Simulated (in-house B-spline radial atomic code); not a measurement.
**PBE0 excitations of Rn IX (Rn8+)**

Method: PBE0. Computed with a B-spline radial code for spherical atoms: linear response of the closed shell [Xe] 4f14 5d10 with the functional's adiabatic kernel; scalar-relativistic (spin-free one-electron X2C), finite nucleus, no spin-orbit coupling, no double excitations, S, P, D and F terms only; shells from n = 3 respond. Only terms of natural parity with L up to 3 were computed.

Spin-orbit coupling is strong here, so these LS terms don't match observed levels.

Command:
```bash
python run_td.py task.json out
```
Settings (radii: box in bohr, nucleus in fm):
```
Z                        86
electrons                78
configuration            [Xe] 4f14 5d10
hamiltonian              x2c
method                   pbe0
box_radius               11.59
rms_radius               5.6915
intervals                68
```

Run time, properties included: 4.3 s on 1 thread of AMD EPYC 9R14 (Zen 4), on a shared host.

The lowest states, in the order of their Tamm-Dancoff energies; the method's threshold (minus the highest occupied level) is 149.47 eV. Labels give the largest channel, * marks a mixed state, and oscillator strengths are full-response dipole values. Semilocal kernels can invert the small singlet-triplet splittings of Rydberg terms. Energies in eV:

```tsv
state	full response	Tamm-Dancoff	oscillator strength
5d → 6s 3D	35.10	35.13	-
5d → 6s 1D	36.34	36.36	-
5d → 6p 3P	55.42	55.45	-
5d → 6p 3F	55.84	55.86	-
5d → 6p 1F	?	?	-
5d → 6p 1P	57.58	57.67	1.21
5d → 5f 3P	70.81	70.86	-
5d → 5f 3F	72.27	72.31	-
5d → 5f 1F	74.45	74.50	-
5d → 6d 3S	79.88	79.90	-
5d → 6d 3D	80.99	81.00	-
5d → 6d 1D	81.57	81.59	-
5d → 5f 1P	84.25	85.75	8.32
5d → 6d 1S	?	?	-
5d → 7s 3D	88.77	88.78	-
5d → 7s 1D	89.04	89.04	-
```

(1) Where does 5d → 6d 1S lie?

(2) Where does 5d → 6p 1F lie?

(3) How large is the singlet-triplet splitting of 5d → 6s (D terms) in Tamm-Dancoff?

(4) What polarisabilities and dispersion coefficient does the method give?

Results:

(1) At 85.86 eV in full response, 86.34 eV in Tamm-Dancoff.

(2) At 56.47 eV in full response, 56.47 eV in Tamm-Dancoff.

(3) 1.23 eV, from the unrounded values.

(4) Dipole 1.513 bohr³, quadrupole 2.296 bohr⁵, C6 5.712 hartree·bohr⁶ for two such species.
